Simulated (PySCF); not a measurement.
Spectra and structures to be paired. Level of theory: PySCF, TDDFT wB97X-D/def2-SVPD, vertical, gas phase, core orbitals frozen in the response. Geometries: PBE0-D3(BJ)/def2-SVP; one conformer of each isolated species. Triplets are in the Tamm–Dancoff approximation. Atoms past krypton carry core potentials; spin–orbit coupling is left out.

A. `C1C[C@@H](C[O+]1[GaH3-])CF`
B. `C=CC(=C)C1=CC=CC=C1`
C. `C(B(Cl)Cl)C`
D. `[Si](I)I`
E. `CCC[C@](C)(CC)OC`

Lowest singlet levels (six at most, fewer where fewer were computed) with oscillator strengths:

1. 189 nm (f 0.005); 185 nm (f 0.003); 169 nm (f 0.176); 166 nm (f 0.155); 155 nm (f 0.004); 154 nm (f 0.001); T1 6.22 eV
2. 204 nm (f 0.005); 199 nm (f 0.000); 171 nm (f 0.127); 161 nm (f 0.012); 155 nm (f 0.053); 153 nm (f 0.081); T1 5.68 eV
3. 457 nm (f 0.004); 388 nm (f 0.000); 316 nm (f 0.052); 274 nm (f 0.003); 269 nm (f 0.001); 242 nm (f 0.108); T1 1.81 eV
4. 166 nm (f 0.002); 154 nm (f 0.016); 150 nm (f 0.001); 148 nm (f 0.007); 144 nm (f 0.006); 140 nm (f 0.010); T1 7.41 eV
5. 228 nm (f 0.000); 215 nm (f 0.496); 210 nm (f 0.003); 203 nm (f 0.008); 201 nm (f 0.003); 193 nm (f 0.014); T1 3.27 eV

Question: Match each spectrum to its molecule.

Answer: 1 = A, 2 = C, 3 = D, 4 = E, 5 = B.
- A: S1 at 6.55 eV, HOMO→LUMO+1 (83%); Löwdin shares by element: HOMO hydrogen 53% or more, gallium 38%; LUMO gallium 32%, carbon 12% or more, hydrogen 6% or more (atoms not listed hold the other 51%); HOMO -9.28 and LUMO 1.72 eV.
- B: S1 at 5.44 eV, HOMO-1→LUMO+2 (46%), HOMO-2→LUMO+1 (36%), HOMO→LUMO+1 (10%); Löwdin shares by element: HOMO carbon 81% or more (atoms not listed hold the other 19%); LUMO carbon 79% or more (atoms not listed hold the other 21%); HOMO -8.53 and LUMO 0.81 eV; point group Cs, 1 of its 6 listed states under f = 0.0005.
- C: S1 at 6.06 eV, HOMO→LUMO (98%); Löwdin shares by element: HOMO chlorine 47%, carbon 21% or more, boron 16% (atoms not listed hold the other 17%); LUMO boron 44%, chlorine 36%, carbon 9% or more; HOMO -10.79 and LUMO 0.48 eV; point group Cs, 1 of its 6 listed states under f = 0.0005.
- D: S1 at 2.71 eV, HOMO→LUMO (100%); Löwdin shares by element: HOMO iodine 59%, silicon 41%; LUMO silicon 67%, iodine 33%; HOMO -8.90 and LUMO -1.72 eV; point group C2v, 1 of its 6 listed states under f = 0.0005.
- E: S1 at 7.46 eV, HOMO→LUMO (79%), HOMO→LUMO+2 (9%); Löwdin shares by element: HOMO oxygen 53%, carbon 25% or more (atoms not listed hold the other 22%); LUMO carbon 33% or more (atoms not listed hold the other 67%); HOMO -9.15 and LUMO 2.28 eV.

Run times: 5 timed runs behind this (TDDFT wB97X-D/def2-SVPD; inputs of 3 to 27 atoms) took 21 s to 6 min of wall time each (median 5.2 min), on one thread of various Arm Neoverse and Intel Xeon processors (where recorded). Some hosts were shared with other jobs.
